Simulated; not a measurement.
`[SiH3]C[SiH2]C=S` + H–F → `F[SiH2]C[SiH3]` + `C=S`  (ligand exchange at the Si–C bond)

Gas-phase electronic energies from the program, PBE0-D4/def2-TZVP geometries. CCSD(T)/CBS is the MP2 limit (def2-TZVPP, def2-QZVPP) plus CCSD(T) − MP2 in def2-TZVPP, frozen cores. This one scheme is used for every species. Functionals use def2-TZVPP. B3LYP here is the variant with VWN-RPA as its local correlation; programs differ in this. One conformer a species, not always the lowest.

```csv
level,ΔE (kcal/mol)
PBE-D4,-28.0
PBE0-D4,-29.0
ωB97M-V,-32.1
PBE0,-31.1
B3LYP,-35.3
CCSD/def2-TZVPP,-32.8
SCS-MP2/def2-QZVPP,-32.6
CCSD/CBS(def2),-32.2
```

Problem. What does CCSD(T)/CBS give? (Best estimate.)

Solution. The calculation gave: -30.8 kcal/mol. The listed levels differ from it by 2.8, 1.8, -1.3, -0.3, -4.5, -2.0, -1.8, -1.4 kcal/mol.

Largest T1 diagnostic among the species: 0.016.

From PBE to PBE0 (25 % exact exchange), in def2-TZVPP and without D4, ΔE moves by −0.8 kcal/mol. In def2-TZVPP, CCSD(T) changes the Hartree–Fock value by +8.3 kcal/mol (the triples alone add +1.4 kcal/mol) and MP2 changes it by +9.1 kcal/mol.

CCSD(T)/CBS has its own doubt, a few kJ/mol and more with outer-core shells, so smaller differences from it don't rank the levels.

Wall times of runs on species here (2 to 13 atoms): PBE-D4/def2-TZVPP single point (4 runs), 0.2 to 4 s each; CCSD(T)/def2-TZVPP single point (4 runs), 0.25 s to 4.3 min each. They ran on 2 to 4 threads of Arm Neoverse V1 or Arm Neoverse V2 (where recorded). Some hosts were shared with other jobs. The program was a development build.
